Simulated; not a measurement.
A nudged elastic band was laid between two geometries of CH7BOSi2 (12 atoms, charge 0, multiplicity 1).

These are results of RKS PBE-D4/def2-SVP, not measurements.

```yaml
movable_images: 7
climbing_image: yes
spring: 5.0 eV/Å²
optimiser: quadratic models (default)
start_path: IDPP
force_threshold: 0.05 eV/Å
iteration_limit: 60
end_points: relaxed
```

Image 0:

```xyz
12
Properties=species:S:1:pos:R:3
O -0.643 1.904 1.207
B 0.138 0.905 1.708
Si 0.810 -0.458 0.409
C 0.554 -0.081 -1.471
Si -0.806 -1.318 -0.986
H -0.986 2.496 1.902
H 0.366 0.835 2.909
H 1.962 -1.362 0.737
H 0.248 0.957 -1.696
H 1.336 -0.441 -2.165
H -0.690 -2.693 -1.573
H -2.212 -0.800 -0.945
```

Image 8:

```xyz
12
Properties=species:S:1:pos:R:3
O 0.456 1.141 2.783
B 0.033 1.055 1.492
Si 0.753 -0.341 0.264
C 0.415 -0.052 -1.624
Si -0.890 -1.302 -1.036
H -0.018 1.830 3.287
H -0.842 1.800 1.063
H 1.955 -1.192 0.561
H 0.082 0.963 -1.906
H 1.189 -0.435 -2.314
H -0.749 -2.699 -1.561
H -2.309 -0.823 -0.975
```

Q: What changes between the two ends?

A: No bond is made or broken. The dihedral O1–B2–Si3–C4 goes from 10 to -165°.

Q: Give the energies along the band, and the barrier.

A: The run converged. The highest image is number 4 of 0 to 8, 19.1 kJ/mol above the ends, which have the same energy within 2 meV. A vibrational analysis at the climbing image gives one clearly imaginary mode, 116i cm⁻¹: a first-order saddle point.

```
image  path coordinate (Å)  energy (kJ/mol)  dihedral O1–B2–Si3–C4 (°)
    0                 0.00              0.0                         10
    1                 0.71              2.0                         -3
    2                 1.42              8.1                        -22
    3                 2.13             15.6                        -45
    4                 2.84             19.1                        -68
    5                 3.53             15.6                        -93
    6                 4.23              8.1                       -117
    7                 4.92              2.1                       -142
    8                 5.62              0.0                       -165
```

Q: What is the geometry of the highest image?

A: 
```xyz
12
Properties=species:S:1:pos:R:3
O 0.801 2.286 1.467
B 0.153 1.102 1.621
Si 0.623 -0.395 0.326
C 0.123 -0.200 -1.534
Si -0.910 -1.643 -0.806
H 0.507 2.961 2.109
H -0.697 0.978 2.493
H 1.986 -1.014 0.489
H -0.418 0.721 -1.819
H 0.896 -0.456 -2.283
H -0.603 -3.010 -1.341
H -2.384 -1.384 -0.688
```

Q: What are the harmonic wavenumbers there?

A: 116i, 86, 108, 270, 333, 422, 446, 495, 518, 555, 609, 624, 666, 722, 755, 835, 867, 873, 881, 960, 1147, 1293, 1329, 2145, 2162, 2187, 2493, 3035, 3120, 3685 cm⁻¹.

The run took 2.1 min on 2 threads of Intel(R) Xeon(R) 6975P-C (Granite Rapids), on a shared host, peak memory 0.17 GiB.
